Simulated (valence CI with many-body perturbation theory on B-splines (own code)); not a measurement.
# Which ion has this spectrum?

A relativistic CI+MBPT calculation for an atom or ion with 51 electrons gives these levels (cm⁻¹):

```csv
J,Parity,E,g
5/2,odd,0,0.78
7/2,odd,289224,0.99
5/2,odd,303186,0.91
3/2,odd,311917,0.83
1/2,odd,333243,0.02
15/2,odd,336659,0.98
9/2,odd,350565,1.00
11/2,odd,363512,0.99
13/2,odd,370156,0.98
7/2,odd,392516,1.03
9/2,odd,418588,1.04
5/2,odd,436335,1.19
11/2,odd,451311,1.06
3/2,odd,458601,1.44
```

The energies are calculated, and their last digits are not significant.

(1) Which is it?
A. Cn61+
B. Rg60+
C. Fl63+
D. Ds59+

Answers

(1) B. Rg60+, ground level (4f5/2^5) J=5/2.

The run behind this took 6.4 min of wall time on one thread of Intel Xeon at 2.3 GHz. The host was shared with other jobs, which can slow a run.
